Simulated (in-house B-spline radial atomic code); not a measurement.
Ionising neutral bohrium with different functionals

Computed with a B-spline radial code for spherical atoms: four-component Dirac-Coulomb Hamiltonian, Fermi nucleus of rms radius 5.97332 fm, spin-restricted, spherical fractional occupations for the functionals. The ionisation energy is the difference of two self-consistent energies, [Rn] 5f14 6d5 7s2 → [Rn] 5f14 6d4 7s2, without Breit or QED terms; ε is the level of the shell that loses the electron (mean over j). The electron is taken from both j subshells in proportion to 2j + 1, so the result is a j average, not the step between ground levels.

Hybrids are left out here: with spherical fractional occupations of an open shell their exact exchange keeps a self-interaction that integer-occupation calculations don't have.

```json
{"method": "LDA VWN5", "rung": "LDA", "ΔSCF (eV)": "8.90", "-ε(6d) (eV)": "4.73"}
{"method": "relativistic LDA", "rung": "LDA", "ΔSCF (eV)": "8.93", "-ε(6d) (eV)": "4.76"}
{"method": "LDA PW92", "rung": "LDA", "ΔSCF (eV)": "8.89", "-ε(6d) (eV)": "4.73"}
{"method": "LDA exchange-only", "rung": "LDA", "ΔSCF (eV)": "7.68", "-ε(6d) (eV)": "3.61"}
{"method": "PBE", "rung": "GGA", "ΔSCF (eV)": "8.64", "-ε(6d) (eV)": "4.51"}
{"method": "PBEsol", "rung": "GGA", "ΔSCF (eV)": "8.69", "-ε(6d) (eV)": "4.55"}
{"method": "BLYP", "rung": "GGA", "ΔSCF (eV)": "?", "-ε(6d) (eV)": "?"}
{"method": "RPBE", "rung": "GGA", "ΔSCF (eV)": "8.58", "-ε(6d) (eV)": "4.45"}
{"method": "PW91", "rung": "GGA", "ΔSCF (eV)": "8.71", "-ε(6d) (eV)": "4.57"}
{"method": "BP86", "rung": "GGA", "ΔSCF (eV)": "?", "-ε(6d) (eV)": "?"}
{"method": "AM05", "rung": "GGA", "ΔSCF (eV)": "8.66", "-ε(6d) (eV)": "4.50"}
{"method": "OLYP", "rung": "GGA", "ΔSCF (eV)": "8.50", "-ε(6d) (eV)": "4.34"}
```

Problem. What does BP86 give?

Solution. ΔSCF 8.79 eV, and -ε(6d) = 4.64 eV.

Problem. What does BLYP give?

Solution. ΔSCF 8.51 eV, and -ε(6d) = 4.38 eV.

Problem. How do they compare with the NIST value?

Solution. NIST lists 7.7 eV ± 0.5 (semi-empirical, ground level to ground level). Errors run from -0.02 to +1.23 eV. The correlated functionals all miss on the same side by more than they spread, so the cause is common to them (Breit-QED terms, spin polarisation, the choice among j levels, multiplet and fine-structure energies, or a listed next ion that isn't the cheapest removal here) and closeness doesn't rank the functionals.

Run times: 12 timed runs behind this needed 3.6 to 3.9 s of wall time each (median 3.8 s), on one thread (processor not recorded).
